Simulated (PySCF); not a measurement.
Isomers of C6H10F2SSi, mass 180.024 u with the commonest isotopes. Method: PBE0/pcSseg-1 in PySCF (dipole) on a GFN2-xTB geometry, gas phase. One conformer each, none proved a minimum here; rigid rotors.

**Question.** Order these by rotational constant C, largest first.
A. `[CH3:1][C:2]#[C:3][C@@H:4]([F:5])[C@@H:6]([F:7])[SiH2:8][S:9][CH3:10]` with C3–C4–C6–F7 154°, C4–C6–Si8–S9 160°, C6–Si8–S9–C10 60°
B. `F[C@@H]1C[SiH2][C@@H]2S[C@H]1C[C@H]2F`
C. `[CH3:1][S:2][SiH2:3][C@H:4]1[CH2:5][CH:6]=[C:7]1[CH:8]([F:9])[F:10]` with C1–S2–Si3–C4 178°, S2–Si3–C4–C5 71°, C6–C7–C8–F9 -150°
D. `[F:1][CH:2]([F:3])[C@H:4]1[CH2:5][CH2:6][C:7](=[S:8])[CH2:9][SiH2:10]1` with F1–C2–C4–C5 69°, C2–C4–C5–C6 179°, C4–C5–C6–C7 -66°, C5–C6–C7–S8 -99°, C6–C7–C9–Si10 -66°
E. `[F:1][CH:2]([F:3])[C@@H:4]1[CH2:5][C:6](=[S:7])[CH2:8][CH2:9][SiH2:10]1` with F1–C2–C4–C5 86°, C2–C4–C5–C6 -69°, C4–C5–C6–S7 110°, C5–C6–C8–C9 70°, C6–C8–C9–Si10 -55°

**Answer.** B (782.7 MHz), E (650.7 MHz), D (465.7 MHz), C (445.0 MHz), A (424.3 MHz).

**Question.** Order these by rotational constant A, largest first.
A. `[CH3:1][S:2][SiH2:3][C@H:4]1[CH2:5][CH:6]=[C:7]1[CH:8]([F:9])[F:10]` with C1–S2–Si3–C4 178°, S2–Si3–C4–C5 71°, C6–C7–C8–F9 -150°
B. `F[C@@H]1C[SiH2][C@@H]2S[C@H]1C[C@H]2F`
C. `[CH3:1][C:2]#[C:3][C@@H:4]([F:5])[C@@H:6]([F:7])[SiH2:8][S:9][CH3:10]` with C3–C4–C6–F7 154°, C4–C6–Si8–S9 160°, C6–Si8–S9–C10 60°
D. `[F:1][CH:2]([F:3])[C@H:4]1[CH2:5][CH2:6][C:7](=[S:8])[CH2:9][SiH2:10]1` with F1–C2–C4–C5 69°, C2–C4–C5–C6 179°, C4–C5–C6–C7 -66°, C5–C6–C7–S8 -99°, C6–C7–C9–Si10 -66°
E. `[F:1][CH:2]([F:3])[C@@H:4]1[CH2:5][C:6](=[S:7])[CH2:8][CH2:9][SiH2:10]1` with F1–C2–C4–C5 86°, C2–C4–C5–C6 -69°, C4–C5–C6–S7 110°, C5–C6–C8–C9 70°, C6–C8–C9–Si10 -55°

**Answer.** D (1967 MHz), A (1649 MHz), B (1468 MHz), C (1390 MHz), E (1303 MHz).

**Question.** Order these by radius of gyration √(Σ m r²/M), largest first.
A. `F[C@@H]1C[SiH2][C@@H]2S[C@H]1C[C@H]2F`
B. `[F:1][CH:2]([F:3])[C@@H:4]1[CH2:5][C:6](=[S:7])[CH2:8][CH2:9][SiH2:10]1` with F1–C2–C4–C5 86°, C2–C4–C5–C6 -69°, C4–C5–C6–S7 110°, C5–C6–C8–C9 70°, C6–C8–C9–Si10 -55°
C. `[CH3:1][C:2]#[C:3][C@@H:4]([F:5])[C@@H:6]([F:7])[SiH2:8][S:9][CH3:10]` with C3–C4–C6–F7 154°, C4–C6–Si8–S9 160°, C6–Si8–S9–C10 60°
D. `[F:1][CH:2]([F:3])[C@H:4]1[CH2:5][CH2:6][C:7](=[S:8])[CH2:9][SiH2:10]1` with F1–C2–C4–C5 69°, C2–C4–C5–C6 179°, C4–C5–C6–C7 -66°, C5–C6–C7–S8 -99°, C6–C7–C9–Si10 -66°
E. `[CH3:1][S:2][SiH2:3][C@H:4]1[CH2:5][CH:6]=[C:7]1[CH:8]([F:9])[F:10]` with C1–S2–Si3–C4 178°, S2–Si3–C4–C5 71°, C6–C7–C8–F9 -150°

**Answer.** C (2.677 Å), E (2.587 Å), D (2.517 Å), B (2.208 Å), A (2.082 Å).

| SMILES | point group | Ia (u·Å²) | Ib (u·Å²) | Ic (u·Å²) | κ | μa (D) | μb (D) | μc (D) |
| --- | --- | --- | --- | --- | --- | --- | --- | --- |
| CS[SiH2][C@H]1CC=C1C(F)F | C1 | 306.54 | 966.65 | 1135.57 | -0.87 | 0.67 | 1.29 | 0.96 |
| CC#C[C@@H](F)[C@@H](F)[SiH2]SC | C1 | 363.50 | 1026.33 | 1191.13 | -0.86 | 1.77 | 1.01 | 1.53 |
| F[C@@H]1C[SiH2][C@@H]2S[C@H]1C[C@H]2F | C1 | 344.25 | 570.27 | 645.70 | -0.70 | 0.34 | 0.73 | 2.87 |
| FC(F)[C@H]1CCC(=S)C[SiH2]1 | C1 | 256.87 | 938.77 | 1085.25 | -0.90 | 0.47 | 0.35 | 1.30 |
| FC(F)[C@@H]1CC(=S)CC[SiH2]1 | C1 | 387.85 | 591.21 | 776.64 | -0.37 | 0.21 | 2.22 | 2.02 |

Cost: 5 timed runs behind this (PBE0/pcSseg-1 NMR shielding; inputs of 20 atoms) needed 80 s to 1.7 min of wall time each (median 98 s), on one thread of Arm Neoverse N1 or Intel Xeon. The hosts were shared with other jobs.
